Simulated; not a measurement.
Species: Pa14+. Configuration: [Xe] 4f14 5d(3/2: 3, 5/2: 6).

All-electron calculation, Dirac Kohn-Sham, PBE, spin-unpolarised, spherical densities, finite nucleus; Fermi nuclear charge, rms radius 5.6995 fm. Program: a radial shooting solver on a logarithmic mesh with Libxc functionals.

Energy parts (Ry):
| part | energy |
|---|---|
| total | -54464.2902 |
| kinetic | 66242.5482 |
| electron-nucleus | -138808.4945 |
| Hartree | 19022.8432 |
| exchange-correlation | -921.1871 |

Orbitals (lengths in bohr, moments of r in powers of bohr; <r^-3> diverges for s and p1/2):
orbital  occ.  eigenvalue (Ry)  <r^-3>  small-component weight
1s1/2       2        -8295.473       -                1.24e-01
2s1/2       2        -1556.971       -                2.92e-02
2p1/2       2        -1502.877       -                2.94e-02
2p3/2       4        -1236.422   33960                2.49e-02
3s1/2       2        -404.2915       -                1.00e-02
3p1/2       2        -379.3821       -                9.97e-03
3p3/2       4        -318.1582    8385                8.67e-03
3d3/2       4        -278.0179    1490                8.56e-03
3d5/2       6        -265.5184    1154                8.23e-03
4s1/2       2        -114.8183       -                3.62e-03
4p1/2       2        -103.5678       -                3.52e-03
4p3/2       4        -87.66344    2202                3.02e-03
4d3/2       4        -69.55188   366.3                2.81e-03
4d5/2       6        -66.61166   276.3                2.69e-03
4f5/2       6        -42.84044   67.75                2.35e-03
4f7/2       8        -42.07933   63.52                2.30e-03
5s1/2       2        -37.93640       -                1.17e-03
5p1/2       2        -33.54246       -                1.09e-03
5p3/2       4        -29.67826   538.7                9.32e-04
5d3/2       3        -23.06224   77.71                7.72e-04
5d5/2       6        -22.44484   58.60                7.41e-04

The highest occupied level is 5d5/2 at -305.38 eV. For comparison, the ionisation energy in NIST's Atomic Spectra Database is 316 eV (theoretical). In exact Kohn-Sham theory the highest level is minus the ionisation energy, but local and semilocal functionals leave it too shallow, through self-interaction and a potential that decays too fast; potentials with the right tail come closer. The electron density at the nucleus is 5.721e+06 e/bohr^3. Summed over all electrons, <r^2> = 17.47 bohr^2, which gives a Langevin (diamagnetic) susceptibility term of -13.8 x 10^-6 cm^3/mol.

Beside tabulated values, note that spin-unpolarised runs miss the spin-polarisation part of the exchange energy of open shells.

Cost: the calculation behind this took 0.16 s of wall time on one thread (processor not recorded).
